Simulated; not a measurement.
Reaction (formal exchange of groups at the Se–Si bond): `C[SiH]([SiH3])[SeH]` + `C=C=CN=C` → `C=C=C[SeH]` + `C=N[SiH](C)[SiH3]`

Calculated with an electronic-structure code (gas phase, PBE0-D4/def2-TZVP geometries, no zero-point term in ΔE). CCSD(T)/CBS adds triple-zeta CCSD(T) − MP2 to the extrapolated MP2 energy (def2 sets, frozen cores). Functionals use def2-TZVPP. For Se outer-core shells are correlated without core-valence functions, which leaves a few kJ/mol of doubt a bond. Scalar relativity is left out up to krypton. Each species was taken in one conformer, which may not be the lowest.

```
             level  ΔE (kJ/mol)  difference from CCSD(T)/CBS
         r2SCAN-D4         40.1                          3.4
           ωB97M-V         32.4                         -4.3
            B2PLYP         31.9                         -4.8
               PBE         43.7                          7.0
              PBE0         43.9                          7.2
    MP2/def2-TZVPP         30.3                         -6.4
SCS-MP2/def2-TZVPP         27.4                         -9.3
   CCSD/def2-TZVPP         30.4                         -6.3
SCS-MP2/def2-QZVPP         29.7                         -7.0
      HF/CBS(def2)         30.0                         -6.7
       CCSD(T)/CBS         36.7                            0
```

Largest T1 diagnostic among the species: 0.013.

CCSD(T)/CBS has its own doubt, a few kJ/mol and more with outer-core shells, so smaller differences from it don't rank the levels.

Wall-clock times of runs on species here (8 to 14 atoms): PBE0-D4/def2-TZVPP single point (4 runs), 3 to 7 s each on 2 to 4 threads; B97M-V/def2-TZVPP single point (2 runs), 9.5 to 13 s each on 2 threads; PBE0-D4/def2-TZVP relaxation (4 runs), 33 to 80 s each on 2 to 4 threads; CCSD(T)/def2-TZVPP single point (4 runs), 1.9 to 22 min each on 2 to 4 threads. They ran on various Arm Neoverse processors. The hosts were shared, so the times are rough. The program was a development build.
